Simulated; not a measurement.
Reactions of C$_{2}$H$_{6}$F$_{3}$NZr (`C[N](C)[Zr]([F])([F])[F]`).

Program: an electronic-structure code. Geometries: PBE0-D4/def2-TZVP. ΔE: electronic, gas phase. CCSD(T)/CBS adds triple-zeta CCSD(T) − MP2 to the extrapolated MP2 energy (def2 sets, frozen cores). This one scheme is used for every species. Functionals use def2-TZVPP. Elements past krypton have def2 core potentials. For Br, I, Se, Zr outer-core shells are correlated without core-valence functions, which leaves a few kJ/mol of doubt a bond. Scalar relativity is left out up to krypton. Each species was taken in one conformer, which may not be the lowest.

```tsv
reaction	CCSD(T)/CBS(def2) (eV)
`C[N](C)[Zr]([F])([F])[F]` + NH₃ → `[NH2][Zr]([F])([F])[F]` + dimethylamine	0.12
`C[N](C)[Zr]([F])([F])[F]` + H₂O → `[OH][Zr]([F])([F])[F]` + dimethylamine	-0.60
`C[N](C)[Zr]([F])([F])[F]` + tert-butylamine → `C[N](C)[Zr]([F])([F])[NH]C(C)(C)C` + H–F	1.01
`C[N](C)[Zr]([F])([F])[F]` + HBr → `[F][Zr]([F])([F])[Br]` + dimethylamine	-0.89
`C[N](C)[Zr]([F])([F])[F]` + `C[SeH]` → `C[Se][Zr]([F])([F])[N](C)C` + H–F	?
`C[N](C)[Zr]([F])([F])[F]` + HI → `C[N](C)[Zr]([F])([F])[I]` + H–F	?
`C[N](C)[Zr]([F])([F])[F]` + `N=C=O` → `O=C=[N][Zr]([F])([F])[F]` + dimethylamine	-0.60
`C[N](C)[Zr]([F])([F])[F]` + tert-butylamine → `CC(C)(C)[NH][Zr]([F])([F])[F]` + dimethylamine	-0.05
`C[N](C)[Zr]([F])([F])[F]` + H₂Se → `[F][Zr]([F])([F])[SeH]` + dimethylamine	?
```

Problem. Fill in the missing values. (Estimate.)

Solution. The calculation gave: `C[N](C)[Zr]([F])([F])[F]` + `C[SeH]` → `C[Se][Zr]([F])([F])[N](C)C` + H–F: +0.72 eV; `C[N](C)[Zr]([F])([F])[F]` + HI → `C[N](C)[Zr]([F])([F])[I]` + H–F: +0.05 eV; `C[N](C)[Zr]([F])([F])[F]` + H₂Se → `[F][Zr]([F])([F])[SeH]` + dimethylamine: -0.24 eV.

Largest T1 diagnostic: 0.018, for `O=C=[N][Zr]([F])([F])[F]`.

Wall-clock times of runs on species here (2 to 27 atoms): PBE0-D4/def2-TZVPP single point (20 runs), 0.15 to 12 s each on 2 to 11 threads, plus one NVIDIA H100 GPU for 5 of the runs; PBE0-D4/def2-TZVP vibrational analysis (17 runs), 0.8 s to 5.1 min each on 2 to 4 threads, plus one NVIDIA H100 GPU for 2 of the runs. They ran on various AMD EPYC and Arm Neoverse processors (where recorded). Some hosts and some GPUs were shared, and the program was a development build.
